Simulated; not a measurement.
The numbers below are computed, except where a source is named.
Species: Ir. Configuration: [Xe] 4f14 5d(up 4.5, down 4.5) (fractional occupations, a model configuration). Code: a radial shooting solver on a logarithmic mesh with Libxc functionals. Model: scalar-relativistic Kohn-Sham, r2SCAN, spin-polarised, spherical densities, finite nucleus; meta-GGA in the generalised Kohn-Sham scheme; Fermi nuclear charge, rms radius 5.4032 fm.

X-ray form factor f0, the Fourier transform of the density (f0(0) = 77):

sin(theta)/lambda (1/angstrom)  f0 (electrons)
0.05                                    75.939
0.1                                     73.158
0.15                                    69.451
0.2                                     65.450
0.25                                    61.505
0.3                                     57.776
0.4                                     51.154
0.5                                     45.604
0.6                                     40.912
0.8                                     33.284
1                                       27.310
1.25                                    21.836
1.5                                     18.264
2                                       14.353

The run behind this took 0.3 s of wall time on one thread (processor not recorded).
